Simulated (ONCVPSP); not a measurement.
**Varying the ONCV potential for francium**

Base potential:

ONCVPSP 4.0.1 input, shortened (lines: element, Z, core and valence counts, functional; n l f; lmax; l rc ep ncon nbas qcut; lloc lpopt rc5 dvloc0; l nproj debl; icmod fcfact rcfact), LDA (Perdew-Zunger), fully relativistic:

```
  Fr 87.00   13    3        3      upf
    1    0    2.00
    2    0    2.00
    2    1    6.00
    3    0    2.00
    3    1    6.00
    3    2   10.00
    4    0    2.00
    4    1    6.00
    4    2   10.00
    4    3   14.00
    5    0    2.00
    5    1    6.00
    5    2   10.00
    6    0    2.00
    6    1    6.00
    7    0    1.00
    2
    0    2.30    0.00    3    6    4.20
    1    2.60    0.00    4    8    6.00
    2    2.30    0.04    4    8    4.70
    2    5    2.30    0.00
    0    2    1.70
    1    2    3.80
    2    0    0.30
    3    2.75    1.50
```

Open shells are filled in proportion to 2j + 1.

Cutoffs, loose and tight: the cutoffs (Ha) at which the residual kinetic energy of the hardest occupied pseudo-wave falls to 1 and 0.1 mHa per electron. They do not see the model core or the augmentation charge, which bear on the density cutoff. Test errors are all-electron minus pseudo excitation energies from the reference, over the configurations 6s2 6p6 7s0; 6s2 6p6 7s0.5; 6s2 6p6 7s0 7p1; 6s1 6p6 7s1. A dash means not determined; rows that change the core or the reference have their own tests.

| change | outcome | cutoff, loose | cutoff, tight | bound ghosts | GHOST(+) flags above zero | largest test error (meV) |
| --- | --- | --- | --- | --- | --- | --- |
| base | generated | 9.9 Ha | 12 Ha | none | none | -85 |
| p: rc 1.84 | failed: test_data: rc < rc(lloc) for l = 1. Not allowed. | – | – | – | – | – |
| p: rc 2.26 | failed: test_data: rc < rc(lloc) for l = 1. Not allowed. | – | – | – | – | – |
| p: qcut 5 | generated | 8.1 Ha | 10 Ha | none | none | -75 |
| scalar-relativistic | generated | 9.8 Ha | 12 Ha | none | none | -100 |

What comes out with this change to the base: core correction Teter function, fcfact 1.5, rcfact 1.5?

outcome: generated; cutoff, loose: 9.9 Ha; cutoff, tight: 12 Ha; bound ghosts: none; GHOST(+) flags above zero: none; largest test error (meV): -74.

What comes out with this change to the base: s: qcut 5.5; p: qcut 7.8; d: qcut 6.1?

outcome: failed: ERROR pspot: first pseudo wave function has node, program will stop. Cause: the optimised pseudo-wave of the first projector has a node, so the radial equation cannot be inverted for a potential.
